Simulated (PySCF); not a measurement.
# MP2 beside CCSD(T) along the halogens: bonds to Cs

MP2 and CCSD(T) in PySCF with def2-SVP on every atom (core potentials on I, Cs, At), for the lowest determinant that a PBE0 search found; no spin–orbit coupling.

```tsv
molecule	state (unpaired electrons)	MP2 Re (Å)	MP2 ωe (cm⁻¹)	MP2 De (eV)	CCSD(T) Re (Å)	CCSD(T) ωe (cm⁻¹)	CCSD(T) De (eV)
CsF	singlet (closed shell)	2.424	367	4.48	2.425	367	4.18
CsBr	singlet (closed shell)	3.168	154	3.75	3.172	153	3.59
CsI	singlet (closed shell)	3.430	118	3.29	3.433	117	3.16
CsAt	singlet (closed shell)	3.524	100	3.10	?	?	?
```

Q: Estimate the CCSD(T) values of CsAt by adding the mean shift from MP2 to CCSD(T) of the other rows, and compare with the calculation.

A: The mean shifts are +0.3 pm, -1 cm⁻¹ and -0.20 eV, which give 3.527 Å, 99.3 cm⁻¹ and 2.90 eV. CCSD(T)/def2-SVP gives Re = 3.527 Å, ωe = 100 cm⁻¹, De = 2.99 eV.

Q: What are the mean differences of MP2 from CCSD(T) over the whole series?

A: Re -0.3 pm, ωe +0 cm⁻¹, De +0.18 eV.

In a basis of this size CCSD(T) is itself not converged; it tends to give bonds that are too long and too weak.

Correlated steps freeze the inner cores (1 to 9 orbitals); shallow outer-core shells are correlated. Correlated levels converge slowly with the basis: in double zeta they bind strong bonds too weakly, by up to about 1 eV, and carry superposition errors of some tenths. These are scalar-relativistic numbers at best; spin–orbit coupling would shift them, the dissociation energy most. Where the molecule has an RHF reference, its open-shell atoms are computed with UHF.
